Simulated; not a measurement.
Mc I, 115 electrons, occupied as [Rn] 5f14 6d10 7s2 7p3 (a chosen configuration; the ground configuration is not known). Method: Dirac Kohn-Sham, PBE, spin-unpolarised, spherical densities, finite nucleus; open shells are shared between the two j in proportion to 2j + 1; Fermi nuclear charge, rms radius 6.1 fm (estimated from 0.836 A^(1/3) + 0.57 fm); computed with a radial shooting solver on a logarithmic mesh with Libxc functionals.

Normalised radial functions P(r) = r R(r) (large component), r in bohr:

r	7s1/2	7p3/2
0.0006063	0.0539	0.0004
0.0008349	0.0622	0.0007
0.001159	0.0707	0.0013
0.001609	0.0781	0.0022
0.002216	0.0829	0.0039
0.003076	0.0829	0.0066
0.004236	0.0750	0.0111
0.00588	0.0551	0.0181
0.008162	0.0204	0.0285
0.01124	-0.0269	0.0417
0.0156	-0.0799	0.0564
0.02166	-0.1143	0.0656
0.02983	-0.0977	0.0582
0.04141	-0.0082	0.0218
0.05749	0.1165	-0.0403
0.07917	0.1551	-0.0864
0.1099	0.0067	-0.0539
0.1513	-0.1955	0.0582
0.2101	-0.1269	0.1176
0.2916	0.2115	-0.0116
0.4016	0.2355	-0.1631
0.5575	-0.2304	-0.0536
0.774	-0.4107	0.2086
1.066	0.1032	0.2199
1.48	0.7119	-0.0962
2.054	0.7944	-0.4471
2.829	0.4895	-0.5830
3.927	0.1791	-0.4958
5.407	0.0385	-0.3037
7.507	0.0039	-0.1279
10.42	0.0001	-0.0334

7s1/2: eigenvalue -18.085 eV, 6 radial nodes at r = 0.00946, 0.0423, 0.111, 0.239, 0.482, 1.02 bohr, <r> = 2.07 bohr, 90 % of the charge inside 2.98 bohr. 7p3/2: eigenvalue -3.303 eV, 5 radial nodes at r = 0.0469, 0.130, 0.286, 0.596, 1.36 bohr, <r> = 3.63 bohr, 90 % of the charge inside 5.54 bohr.

Run time: the run behind this needed 0.14 s (wall time) on one thread (processor not recorded).
